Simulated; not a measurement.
Harmonic frequencies (cm⁻¹) at PBE0-D4/def2-TZVP from the program: 81, 141, 162, 264, 280, 525, 574, 601, 721, 777, 841, 878, 917, 939, 944, 971, 999, 1040, 1237, 1244, 1304, 1357, 1433, 1471, 1702, 2226, 2238, 2243, 3004, 3047, 3190, 3204, 3282.

Each molecule was computed in one conformer, which needn't be the lowest.

**Question.** Which molecule is it?
A. `C=COC[SiH3]`
B. `CC[Si]OC`
C. `C[SiH2]CC=O`
D. `C1C[SiH2]CO1`

**Answer.** A.

Wall times of runs on species here: PBE0-D4/def2-TZVP vibrational analysis (4 runs), 2.6 to 3.2 min each. They ran on 4 threads of Arm Neoverse V1 or Arm Neoverse V2 (where recorded). Some shared hosts; development build.
